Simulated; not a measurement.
`BC(C)(C)Cl` and `CC(C)Cl` differ in one atom or group.

PBE0-D4/def2-TZVP geometries, multiplicity 1.

```json
{"property": "size of the dipole moment (B3LYP/def2-TZVPP) / D", "`BC(C)(C)Cl`": "2.24"}
{"property": "size of the dipole moment (ωB97M-V/def2-TZVPP) / D", "`BC(C)(C)Cl`": "2.25"}
{"property": "LUMO energy (PBE0/def2-TZVPP) / eV", "`BC(C)(C)Cl`": "-0.35"}
{"property": "HOMO–LUMO gap (PBE/def2-TZVPP) / eV", "`BC(C)(C)Cl`": "5.72"}
{"property": "HOMO–LUMO gap (ωB97M-V/def2-TZVPP) / eV", "`BC(C)(C)Cl`": "12.40"}
{"property": "LUMO energy (ωB97M-V/def2-TZVPP) / eV", "`BC(C)(C)Cl`": "1.67"}
```

(1) Give the same properties after the change, and the shifts. (Estimate.)

Answers

(1) The calculation gave: 
```csv
property,`CC(C)Cl`,shift
size of the dipole moment (B3LYP/def2-TZVPP) / D,2.12,-0.12
size of the dipole moment (ωB97M-V/def2-TZVPP) / D,2.12,-0.13
LUMO energy (PBE0/def2-TZVPP) / eV,0.92,1.27
HOMO–LUMO gap (PBE/def2-TZVPP) / eV,6.68,0.96
HOMO–LUMO gap (ωB97M-V/def2-TZVPP) / eV,13.13,0.73
LUMO energy (ωB97M-V/def2-TZVPP) / eV,2.55,0.88
```

With PBE0 the HOMO rises by 0.23 eV and the LUMO rises by 1.27 eV, so the gap widens by about 1.04 eV. PBE moves the HOMO by 0.34 eV and ωB97M-V by 0.15 eV. Dipoles are sizes alone; their direction can turn.

B3LYP here is the variant with VWN-RPA as its local correlation; programs differ in this.

Positive LUMOs are unbound, so they and the gaps depend on the basis.

Wall times of runs on species here (11 to 13 atoms): PBE0-D4/def2-TZVPP single point (2 runs), 3.3 to 4.1 s each on 2 to 4 threads; B97M-V/def2-TZVPP single point, 14 s on 2 threads; PBE0-D4/def2-TZVP relaxation (2 runs), 25 to 31 s each on 2 to 4 threads; PBE0-D4/def2-TZVP vibrational analysis, 3.4 min on 2 threads. The processor was Arm Neoverse V1. The hosts were shared, and the program was a development build.
